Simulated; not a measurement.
Reactions of C9H12 (`CCCc1ccccc1`).

Calculated with an electronic-structure code (gas phase, PBE0-D4/def2-TZVP geometries, no zero-point term in ΔE). CCSD(T)/CBS adds triple-zeta CCSD(T) − MP2 to the extrapolated MP2 energy (def2 sets, frozen cores). This one scheme is used for every species. Functionals use def2-TZVPP. Triplets are unrestricted, without spin–orbit coupling. Each species was taken in one conformer, which may not be the lowest.

```json
{"reaction": "`CCCc1ccccc1` + H₂ → `CCc1ccccc1` + CH₄", "CCSD(T)/CBS(def2) (kcal/mol)": "?"}
{"reaction": "`CCCc1ccccc1` + `C=CN[SiH3]` → `C=CN([SiH3])c1ccccc1` + `CCC`", "CCSD(T)/CBS(def2) (kcal/mol)": "4.6"}
{"reaction": "`CCCc1ccccc1` + `CC(C)CC(C)C` → `CCC(C(C)C)C(C)C` + `Cc1ccccc1`", "CCSD(T)/CBS(def2) (kcal/mol)": "3.6"}
{"reaction": "`CCCc1ccccc1` → `CCc1cccc(C)c1`", "CCSD(T)/CBS(def2) (kcal/mol)": "-1.7"}
{"reaction": "`CCCc1ccccc1` → `[CH2]` (triplet) + `CCc1ccccc1`", "CCSD(T)/CBS(def2) (kcal/mol)": "104.5"}
```

(1) Fill in the missing values. (An estimate is asked.)

Largest T1 diagnostic: 0.012, for `C=CN[SiH3]`.

Results:

(1) Computed: `CCCc1ccccc1` + H₂ → `CCc1ccccc1` + CH₄: -15.8 kcal/mol.

Wall-clock times of runs on species here: PBE0-D4/def2-TZVP vibrational analysis (6 runs), 0.15 s to 3.3 min each. They ran on 2 threads of AMD EPYC 7R13 (where recorded), plus one NVIDIA H100 GPU for 2 of the runs. Some shared hosts and GPUs; development build.
